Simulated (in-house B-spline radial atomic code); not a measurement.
Whole-atom quantities along the 56-electron series, configuration 1s2 2s2 2p6 3s2 3p6 3d10 4s2 4p6 4d10 4f5/2(6) 4f7/2(4). Breit and QED terms are first order and not part of the total energy; the density at the nucleus is averaged over the nuclear charge. Computed with an all-electron radial atomic-structure program (B-spline basis): Dirac-Hartree-Fock, jj configuration that fills j = l - 1/2 first, finite nuclei.

```tsv
ion	Z	E/Z² (Eh)	Σ<r²> (bohr²)	n(0)/Z³ (bohr⁻³)	Lamb diamagnetic shielding (ppm)	repulsion over attraction	Breit energy (eV)	self-energy (eV)	vacuum polarisation (eV)
U36+	92	-3.234	3.9552	6.9059	13122	0.10377	984.25	919.59	-216.98
Np37+	93	-3.2511	3.8195	7.3407	13360.8	0.10248	1023.35	963.84	-231.35
Pu38+	94	-3.2681	3.6906	7.603	13602	0.10121	1063.53	1010.09	-246.06
Am39+	95	-3.2853	3.5679	7.9913	13848.7	0.099935	1105.05	1058.5	-262.07
Cm40+	96	-3.3027	3.4512	8.4944	14101.1	0.098665	1147.96	1109.15	-279.46
Bk41+	97	-3.3201	3.34	8.9512	14357.7	0.09741	1192.17	1162.06	-297.74
Cf42+	98	-3.3377	3.2339	9.4088	14619.1	0.096164	1237.75	1217.33	-317.16
Es43+	99	-3.3553	3.1326	9.9193	14886.2	0.094924	1284.79	1275.1	-337.97
Fm44+	100	-3.3731	3.0359	10.43	15158.7	0.093694	1333.29	1335.51	-360.06
```

(1) With what power of Z does the column «Σ<r²> (bohr²)» change over this range?

## Answers

(1) A fit of the logarithm of its size against log Z from Z = 92 to 100 has slope -3.17. Unscreened non-relativistic hydrogenic orbitals would give -2.

Time and hardware: 9 timed runs behind this took 0.55 to 0.91 s of wall time each (median 0.89 s), on one thread (processor not recorded).
